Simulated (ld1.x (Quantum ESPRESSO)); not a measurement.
PBE RRKJ dataset for gallium (Ga), scalar-relativistic all-electron reference.

ld1.x (Quantum ESPRESSO) 7.5 input, shortened:

```
&input
   title='Ga', zed=31., rel=1, dft='PBE', iswitch=3,
   config='[Ar] 3d10 4s1.5 4p1.5'
 /
 &inputp
   pseudotype=2, tm=.false., rho0=0.005, lloc=2,
   nlcc=.true.
 /
3
3S  1  0   2.00   0.00  1.05  1.05  0.0
3P  2  1   6.00   0.00  0.30  0.30  0.0
3D  3  2  10.00   0.00  0.85  0.85  0.0
 &test
   configts(1)='3s2 3p6 3d10 4s1.5 4p1.5'
 /
```

Occupied shells without a wave of their own: 4p, 4s. They enter only through the test configuration that unscreens the potential, and ld1.x also counts them in the model core charge.

All-electron outer shells of the reference configuration (PBE, scalar-relativistic, ld1.x):

```tsv
shell	level (eV)	outermost node (bohr)	outermost maximum (bohr)
2s	-1263.28	0.07	0.18
2p	-1099.80	–	0.15
3s	-149.12	0.27	0.56
3p	-99.85	0.24	0.56
3d	-20.12	–	0.53
4s	-9.52	0.81	1.87
4p	-2.98	0.87	2.50
```

Task: Is a potential produced?

Result: No. ld1.x (Quantum ESPRESSO) 7.5 stopped with "compute_phi: phi has nodes before r_c": the RRKJ expansion in Bessel functions gave a pseudo-wave with a node inside its radius. Before that it printed "This function has    2 nodes for 0 < r <    0.298".

The run behind this lasted 0.11 s of wall time on one thread (processor not recorded).
